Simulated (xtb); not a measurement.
Input for xtb:
```
$ xtb mol.xyz --gfn 2 --opt vtight --json

# file mol.xyz
6

C     -0.01524501    -0.04312349    -0.47547680
C     -0.00437392    -0.03081391     0.94177724
N      0.00051322    -0.02699587     2.12270598
H     -0.05106794     1.06716482    -0.88684438
H      0.84371819    -0.52790047    -0.86837281
H     -0.90972586    -0.47521093    -0.85000427
```

Problem. What does this run give for the total energy at the end of the optimisation, HOMO-LUMO gap, dipole moment?

Solution. 
* **total energy at the end of the optimisation**: -8.6885 Eh
* **HOMO-LUMO gap**: 6.11 eV
* **dipole moment**: 3.85 D
